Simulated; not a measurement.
## Abstraction of F: C3H6F2 + GeH2F → C3H6F + GeH2F2

Gas-phase species: C3H6F2 (1,3-difluoropropane) `FCCCF`, singlet; GeH2F `[F][GeH2]`, doublet; C3H6F `[CH2]CCF`, doublet; GeH2F2 (difluorogermane) `[F][GeH2][F]`, singlet. A radical takes F: the energy is the difference in strength between the C–F bond broken and the Ge–F bond made.

Shapes, held fixed at every level: PBE0-D4/def2-TZVP. Flexible molecules stand in one conformer, not always the lowest. Programs: an electronic-structure code. Electronic energies: no zero-point or thermal term.

| level | kind | ΔE (kJ/mol) | less CCSD(T)/def2-TZVPP | core time (sum over the molecules) |
| --- | --- | --- | --- | --- |
| PBE-D4/def2-TZVPP | GGA | -57.0 | +21.6 | 22 s |
| r2SCAN-D4/def2-TZVPP | meta-GGA | -79.7 | -1.1 | 46 s |
| PBE0-D4/def2-TZVPP | global hybrid | -65.4 | +13.2 | 24 s |
| wB97M-V/def2-TZVPP | range-separated hybrid | -64.1 | +14.5 | 86 s |
| wB97X-V/def2-TZVPP | range-separated hybrid | -70.7 | +7.9 | 60 s |
| CCSD/def2-TZVPP | coupled cluster or CI | -81.5 | -2.9 | – |
| CCSD(T)/def2-TZVPP | coupled cluster or CI | -78.6 | 0.0 | – |

The highest level, CCSD(T)/def2-TZVPP, gives ΔE = -78.6 kJ/mol; the levels span -81.5 to -57.0. The column of differences is taken from that level and isn't an error. No measured value is set beside it here. Open shells run unrestricted. Relativity is left out for Ge. Outer-core shells of Ge are correlated, in sets that cover them unevenly. Core time is wall time times threads, on shared x86 and Arm servers, and rough.

Run times: 28 timed runs behind this (inputs of 4 to 11 atoms) needed 1.4 s to 3.7 min of wall time each (median 5.1 s), on 1 to 4 threads of various Arm Neoverse and Intel Xeon processors (where recorded). Some hosts were shared with other jobs. The program was a development build.
